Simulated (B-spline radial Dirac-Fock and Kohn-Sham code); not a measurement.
# Subshell photoionisation cross sections of Md⁶⁺ against photon energy

System: Md⁶⁺, 1s2 2s2 2p6 3s2 3p6 3d10 4s2 4p6 4d10 4f14 5s2 5p6 5d10 5f9 6s2 6p6.

The computed values come from an atomic code on a B-spline grid: independent-particle photoionisation in a Dirac-Hartree-Slater potential with a Latter tail, all multipoles, thresholds from Dirac-Fock ΔSCF. Values are in kb per electron; a dash marks an energy below the computed threshold. Values for outer subshells far above threshold carry numerical ripple of a few per cent.

```tsv
hν (eV)	3p3/2	4p1/2	5f7/2	6s	6p1/2
100	–	–	2380	–	–
294	–	–	15.0	13.6	16.5
295	–	–	15.3	13.6	16.4
400	–	–	36.9	9.24	7.79
1070	–	–	17.4	2.45	1.56
2000	–	6.98	4.19	0.966	0.769
3480	–	5.29	0.867	0.390	0.383
4000	–	4.62	0.558	0.310	0.314
4080	–	4.52	0.524	0.300	0.305
5414.7	–	3.23	0.205	0.191	0.202
6000	12.4	2.83	0.144	0.162	0.174
36800	0.202	0.0913	9.93e-05	0.00521	0.00505
64600	0.0420	0.0236	7.97e-06	0.00156	0.00131
80000	0.0226	0.0138	3.05e-06	0.000964	0.000763
184000	0.00188	0.00158	7.79e-08	0.000140	8.79e-05
```

At 184000 eV the multipoles beyond E1 give 49.0 % of 3p3/2, 41.6 % of 4p1/2, 83.8 % of 5f7/2, 22.6 % of 6s, 41.4 % of 6p1/2.
